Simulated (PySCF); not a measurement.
Isomers of C5H5F3. The calculation used PySCF, PBE0-D3(BJ)/def2-SVP geometry optimisation, gas phase. Energies are electronic, without zero-point or thermal terms, for one conformer each. No frequencies were run at this level. Point groups hold within 0.08 Å.

Question: Order them by energy at this level, lowest first, and give relative energies in kcal/mol.
A. `[F:1]/[CH:2]=[C:3](/[CH:4]=[CH:5]/[F:6])[CH2:7][F:8]` with C2–C3–C4–C5 173°, C2–C3–C7–F8 -127°
B. `FC(F)(F)[C@]12C[C@H]1C2`
C. `CCC#CC(F)(F)F`
D. `CC#CCC(F)(F)F`
E. `CC=C=CC(F)(F)F`

Answer: D (0.0), E (1.4), B (3.6), C (8.6), A (12.1).

As drawn, the lowest has a C≡C bond and two fluorines on one carbon, which the highest lacks; the highest has a C=C bond outside aromatic rings, which the lowest lacks. Neighbours under 2.5 kcal/mol apart (CC#CCC(F)(F)F and CC=C=CC(F)(F)F; CC=C=CC(F)(F)F and FC(F)(F)[C@]12C[C@H]1C2) can change places with a better method, another conformer or zero-point energy.

```tsv
SMILES	E (Eh)	E rel (kcal/mol)	dipole (D)	point group	A, B, C (MHz)
CC#CCC(F)(F)F	-492.14987	0.0	2.33	–	4846, 969.8, 951.9
CC=C=CC(F)(F)F	-492.14768	1.4	2.95	C1	4581, 1006, 986.1
FC(F)(F)[C@]12C[C@H]1C2	-492.14412	3.6	1.99	Cs	3518, 1789, 1614
CCC#CC(F)(F)F	-492.13609	8.6	3.47	C1	4589, 872.8, 849.7
F/C=C(/C=C/F)CF	-492.13052	12.1	1.55	C1	3278, 1119, 857.5
```

Timing: 5 timed runs behind this (PBE0-D3(BJ)/def2-SVP geometry optimisation; inputs of 13 atoms) took 37 s to 2.7 min of wall time each (median 55 s), on one thread of Arm Neoverse V1 or Arm Neoverse V2 (where recorded). Some hosts were shared with other jobs, which can slow a run.
